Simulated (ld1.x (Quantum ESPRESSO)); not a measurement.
# Which change was made? (Sr, RRKJ)

* Element: Sr (Z = 38)
* Generator: ld1.x (Quantum ESPRESSO) 7.5
* Type: norm-conserving RRKJ (Kleinman–Bylander form)
* Functional: LDA (PZ)
* Relativity: scalar-relativistic
* Frozen core: [Kr]
* Valence charge: 2
* Reference configuration: 4d1 5s1 5p0
* Partial waves: 5p (bound, empty): rc 4.20 bohr; 4d (bound): rc 3.35 bohr; 5s (bound): rc 2.90 bohr
* Local potential: the s channel
* Core correction: none
* rho0: 0.02

Cutoffs, loose and tight: the cutoffs (Ry, on a coarse ladder) from which the occupation-weighted sum of valence levels, in a spherical-Bessel basis at the reference potential, stays within 10 and 1 mRy of its value at 400 Ry. They do not see the model core or the augmentation charge, which bear on the density cutoff. Test errors are all-electron minus pseudo excitation energies from the reference, over the configurations 4d0 5s2 5p0; 4d0 5s1 5p0; 4d0 5s1.5 5p0; 4d0.5 5s1.5 5p0; 4d0 5s0 5p2; 4d0 5s1 5p1; 4d1 5s0 5p0 (two spin-polarised tests are not counted in the largest error); variants that change the core or the reference have their own tests.

The base gives: outcome: generated; cutoff, loose: 10 Ry; cutoff, tight: 15 Ry; bound ghosts: none; largest test error (meV): +234.

Q: After one change the result is: outcome: failed: chargeps: negative rho. Which change was it?
A. core [Ar] 3d10 4s2, valence charge 8; reference 4p6 4d0 5s1.75 5p0.25; waves now 5s (bound): rc 1.70 bohr; 4p (bound): rc 2.30 bohr; 4d (bound): rc 2.50 bohr; local potential the d channel; core correction a·sin(br)/r model core inside 1.55 bohr
B. type ultrasoft; waves now 5s (bound): rcut 2.50, rcutus 2.90 bohr; 5s channel at 0.2 Ry: rcut 2.50, rcutus 2.90 bohr; 5p (bound): rcut 3.65, rcutus 4.20 bohr; 5p channel at 0.65 Ry: rcut 3.65, rcutus 4.20 bohr; 4d (bound): rcut 2.90, rcutus 3.35 bohr; 4d channel at 1.65 Ry: rcut 2.90, rcutus 3.35 bohr; local potential all-electron potential smoothed inside 4.20 bohr (lloc = -1); augmentation built from norm-conserving waves at rcut, not smoothed further; rho0 0
C. type PAW; waves now 5s (bound): rcut 2.50, rcutus 2.90 bohr; 5s channel at 0.7 Ry: rcut 2.50, rcutus 2.90 bohr; 5p (bound): rcut 3.65, rcutus 4.20 bohr; 5p channel at 3.95 Ry: rcut 3.65, rcutus 4.20 bohr; 4d (bound): rcut 2.90, rcutus 3.35 bohr; 4d channel at 0.95 Ry: rcut 2.90, rcutus 3.35 bohr; local potential all-electron potential smoothed inside 2.35 bohr (lloc = -1); core correction a·sin(br)/r model core, default radius (ld1.x builds one for every PAW set, though the input has nlcc=.false.); augmentation BESSEL, radius 2.00 bohr; rho0 0
D. wave 5s (bound): rc 2.90 bohr becomes 5s (bound): rc 1.78 bohr
E. type TM; local potential all-electron potential smoothed inside 2.40 bohr (lloc = -1); rho0 0

A: B. The others give: type TM; local potential all-electron potential smoothed inside 2.40 bohr (lloc = -1); rho0 0 → outcome: generated; cutoff, loose: 10 Ry; cutoff, tight: 15 Ry; bound ghosts: s; largest test error (meV): +228 | wave 5s (bound): rc 2.90 bohr becomes 5s (bound): rc 1.78 bohr → outcome: failed: run_pseudo: Errors in PS-KS equation | type PAW; waves now 5s (bound): rcut 2.50, rcutus 2.90 bohr; 5s channel at 0.7 Ry: rcut 2.50, rcutus 2.90 bohr; 5p (bound): rcut 3.65, rcutus 4.20 bohr; 5p channel at 3.95 Ry: rcut 3.65, rcutus 4.20 bohr; 4d (bound): rcut 2.90, rcutus 3.35 bohr; 4d channel at 0.95 Ry: rcut 2.90, rcutus 3.35 bohr; local potential all-electron potential smoothed inside 2.35 bohr (lloc = -1); core correction a·sin(br)/r model core, default radius (ld1.x builds one for every PAW set, though the input has nlcc=.false.); augmentation BESSEL, radius 2.00 bohr; rho0 0 → outcome: failed: new_paw_hamiltonian: negative rho | core [Ar] 3d10 4s2, valence charge 8; reference 4p6 4d0 5s1.75 5p0.25; waves now 5s (bound): rc 1.70 bohr; 4p (bound): rc 2.30 bohr; 4d (bound): rc 2.50 bohr; local potential the d channel; core correction a·sin(br)/r model core inside 1.55 bohr → outcome: failed: compute_phi: phi has nodes before r_c.

Run times: 6 timed runs behind this (4 unconverged or failed) lasted 0.11 to 2.6 s of wall time each (median 0.64 s), on one thread (processor not recorded).
